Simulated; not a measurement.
Nb(NEt)(OMe)3 (C5H14NNbO3). Charge 0, multiplicity 1. Geometry r2SCAN-D4/def2-SVP, basis def2-TZVP.

```tsv
run	HOMO (eV)	LUMO (eV)
A	-7.02	0.01
B	-9.30	1.29
C	-5.74	-0.80
D	-7.20	0.11
E	-5.98	-0.66
```

In the def2 sets Nb takes a core potential; there is no spin–orbit coupling. Single mean-field runs in def2-TZVP are fitted with def2-universal-jkfit.

Task: The runs used PBE, PBE0, r2SCAN, r2SCAN0, ωB97M-V. Estimate which is which.

Result: A PBE0 (25 % exact exchange); B ωB97M-V (range-separated); C PBE (0 % exact exchange); D r2SCAN0 (25 % exact exchange); E r2SCAN (0 % exact exchange). Exact exchange lowers occupied and raises empty levels; among semilocal functionals meta-GGAs tend to open the gap a little, and such runs are hard to tell apart. The gap grows from 4.94 eV (PBE) to 10.59 eV (ωB97M-V).

Time and hardware: 5 timed runs behind this (inputs of 24 atoms) took 2.3 to 5.5 s of wall time each (median 2.9 s), on one NVIDIA H100 GPU, with 2 threads of AMD EPYC 7R13. The hosts and some GPUs were shared, so the times are rough. The program was a development build.
